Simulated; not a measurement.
Two members of one family (GaSb nanocrystals, H-capped) that differ in charge, which shifts all levels, computed with an electronic-structure code in the gas phase; def2 core potentials for Sb, no spin–orbit coupling. The two geometries come from different levels. Levels of anions in sets without diffuse functions are rough. The structures are stationary points that may keep the symmetry of their start.

First: Ga4Sb4H14, cut from wurtzite (singlet, charge 0, PBE-D4/def2-SVP geometry).

Cartesian coordinates in Å:
```
Ga 0.597 -1.940 2.270
Sb 2.447 -0.882 0.518
Ga -2.336 -1.564 -1.171
Sb -1.554 -0.716 1.246
Sb -0.206 -0.537 -2.591
Ga 1.789 0.826 -1.437
Ga -1.688 1.929 1.649
Sb 0.383 2.625 -0.036
H 0.613 -3.479 1.921
H 1.025 -1.306 3.651
H 3.397 -2.076 -0.269
H 3.762 -0.118 1.315
H -2.148 -3.122 -1.332
H -3.559 -0.727 -1.714
H -2.817 -1.300 2.258
H 0.594 -1.716 -3.549
H -0.686 0.454 -3.909
H 2.947 1.362 -2.364
H -1.134 2.330 3.071
H -2.946 2.564 0.940
H 1.582 3.586 0.731
H -0.062 3.806 -1.199
```

```csv
level,HOMO (eV),LUMO (eV),gap (eV)
PBE-D4/def2-SVP,-6.05,-2.12,3.93
r2SCAN-D4/def2-TZVP,-6.34,-2.10,4.24
PBE0-D4/def2-SVP,-7.02,-1.45,5.57
PBE0-D4/def2-TZVP,-7.04,-1.53,5.51
ωB97M-V/def2-TZVP,-8.93,0.10,9.03
```

Second: Ga5Sb4H16⁻, cut from zinc blende (singlet, charge -1, r2SCAN-D4/def2-SVP geometry).

```xyz
25

Ga    2.508   -0.597   -2.100
Ga   -0.660   -3.238   -0.347
Ga    1.591   -0.357    2.332
Ga    0.381    3.301   -0.062
Ga   -2.780    0.661    1.700
Sb    1.537   -1.795    0.067
Sb    0.953    1.613   -2.093
Sb   -2.501   -1.268   -0.173
Sb   -0.261    1.511    1.799
H     2.176   -1.380   -3.423
H     3.963   -0.061   -1.832
H    -0.742   -3.804   -1.813
H    -0.953   -4.167    0.888
H     2.993    0.351    2.438
H     1.062   -1.259    3.508
H     1.754    3.989    0.281
H    -0.854    4.160   -0.524
H    -3.155   -0.115    3.016
H    -3.758    1.736    1.098
H     2.703   -3.018    0.335
H     1.371    2.555   -3.459
H    -0.552    1.122   -2.728
H    -4.041   -1.961   -0.449
H    -2.454   -0.455   -1.672
H    -0.281    2.477    3.210
```

**Question.** Estimate the same table for the second.

**Answer.** 
| level | HOMO (eV) | LUMO (eV) | gap (eV) |
| --- | --- | --- | --- |
| PBE-D4/def2-SVP | -2.88 | 0.85 | 3.73 |
| r2SCAN-D4/def2-TZVP | -3.21 | 0.83 | 4.03 |
| PBE0-D4/def2-SVP | -3.84 | 1.48 | 5.32 |
| PBE0-D4/def2-TZVP | -3.88 | 1.40 | 5.29 |
| ωB97M-V/def2-TZVP | -5.75 | 3.02 | 8.77 |

Wall-clock times: PBE-D4/def2-SVP single point (2 runs, 22 to 25 atoms), 3 to 3.7 s each; PBE0-D4/def2-SVP single point (2 runs, 22 to 25 atoms), 6 s each; PBE-D4/def2-SVP relaxation (22 atoms), 11 s; r2SCAN-D4/def2-TZVP single point (2 runs, 22 to 25 atoms), 5 to 29 s each; PBE0-D4/def2-TZVP single point (7 runs, 22 to 25 atoms), 4.1 to 35 s each; r2SCAN-D4/def2-SVP relaxation (25 atoms), 33 s; wB97M-V/def2-TZVP single point (4 runs, 22 to 25 atoms), 9 to 65 s each. They ran on one NVIDIA H100 GPU, with 2 threads of AMD EPYC 7R13. Each time covers all that its run computed. The hosts and some GPUs were shared, so the times are rough. The program was a development build.
